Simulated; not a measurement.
Reactions of C2H7Sb (`[CH3][SbH][CH3]`).

Calculated with an electronic-structure code (gas phase, PBE0-D4/def2-TZVP geometries, no zero-point term in ΔE). CCSD(T)/CBS is the MP2 limit (def2-TZVPP, def2-QZVPP) plus CCSD(T) − MP2 in def2-TZVPP, frozen cores. This one scheme is used for every species, atoms too. DFT in def2-TZVPP. No spin–orbit coupling; open shells (•) take unrestricted orbitals. Elements past krypton have def2 core potentials. Bonds to Sb, W are less sure, by a few kJ/mol each and by 10 to 20 or more in all where they break to atoms, as the def2 sets lack core-valence functions. Each species was taken in one conformer, which may not be the lowest.

| reaction | B2PLYP (kJ/mol) | ωB97M-V (kJ/mol) | ωB97X-V (kJ/mol) |
| --- | --- | --- | --- |
| `[CH3][SbH][CH3]` → H• + `[CH3][Sb][CH3]`• | 289 | 292 | 297 |
| `[CH3][SbH][CH3]` + H₂ → `[CH3][SbH2]` + CH₄ | -54 | -51 | -52 |
| `[CH3][SbH][CH3]` + `NCN[SiH3]` → `[CH3][SbH][CH2]N` + `CN[SiH3]` | 33 | 35 | 35 |
| `[CH3][SbH][CH3]` + `[OH][W]([F])(=[S])=[S]` → `C[O][W]([F])(=[S])=[S]` + `[CH3][SbH2]` | 53 | 58 | 53 |
| `[CH3][SbH][CH3]` + `[SiH3]`• → `[CH2][SbH][CH3]`• + SiH₄ | 52 | 51 | 49 |
| `[CH3][SbH][CH3]` → `[CH3]`• + `[CH3][SbH]`• | 246 | 259 | 265 |
| `[CH3][SbH][CH3]` + `FC[SiH3]` → `[CH3][SbH][SiH3]` + `CCF` | -50 | -49 | -52 |
| `[CH3][SbH][CH3]` + H₂S → `[CH3][SbH][SH]` + CH₄ | -80 | -78 | -78 |
| `[CH3][SbH][CH3]` + `[SiH3]OBS` → `CSBO[SiH3]` + `[CH3][SbH2]` | 28 | 26 | 24 |
| `[CH3][SbH][CH3]` + `C=[CH][AlH][CH3]` → `C=[C](C)[AlH][CH3]` + `[CH3][SbH2]` | 14 | 12 | 11 |

(1) Give the CCSD(T)/CBS values in the same order. (An estimate is asked.)

Largest T1 diagnostic: 0.022, for `[OH][W]([F])(=[S])=[S]`.

Results:

(1) Computed: 302, -43, 33, 64, 53, 270, -50, -77, 32, 19 kJ/mol.

Wall times of runs on species here (2 to 14 atoms): PBE0-D4/def2-TZVPP single point (24 runs), 0.05 to 5.5 s each on 2 to 8 threads; CCSD(T)/def2-QZVPP single point (6 runs), 0.15 to 18 s each on 2 threads; MP2/def2-QZVPP single point (18 runs), 10 to 35 s each on 2 to 8 threads; PBE0-D4/def2-TZVP vibrational analysis (21 runs), 0.15 s to 2.9 min each on 2 to 8 threads. They ran on various AMD EPYC and Arm Neoverse processors (where recorded). Some hosts were shared, and the program was a development build.
